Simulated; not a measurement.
All-electron atom: Cf IV in [Rn] 5f8 7d1 (not the ground configuration). Calculated with a radial shooting solver on a logarithmic mesh with Libxc functionals: scalar-relativistic Kohn-Sham, LDA (Slater exchange, Perdew-Wang correlation), spin-polarised, spherical densities, point nucleus; open shells are filled with parallel spins first (spin-orbit coupling, left out, can overturn this in heavy ions).

Radial electron density D(r) = 4 pi r^2 rho(r):

```
   r/bohr * D(r) (the largest magnitude, 196, reaches the edge; | marks zero)
0.0009847 |        *
 0.001367 |            *
 0.001898 |                 *
 0.002634 |                        *
 0.003657 |                               *
 0.005076 |                                     *
 0.007047 |                                        *
 0.009782 |                                      *
  0.01358 |                                   *
  0.01885 |                                    *
  0.02617 |                                             *
  0.03633 |                                                      *
  0.05043 |                                                 *
     0.07 |                                           *
  0.09718 |                                                   *
   0.1349 |                                               *
   0.1873 |                                 *
     0.26 |                                       *
   0.3609 |                          *
    0.501 |             *
   0.6954 |           *
   0.9654 |      *
     1.34 |   *
     1.86 | *
    2.583 *
    3.585 *
    4.977 *
    6.909 *
    9.591 *
```

D(r) has 5 maxima, at r = 0.00745, 0.0384, 0.109, 0.264, 4.71 bohr, and minima at 0.0156, 0.0683, 0.190, 3.42 bohr, inside which lie 1.82, 10.79, 30.28, 94.11 electrons.

Time and hardware: the run behind this took 0.51 s on one thread (processor not recorded).
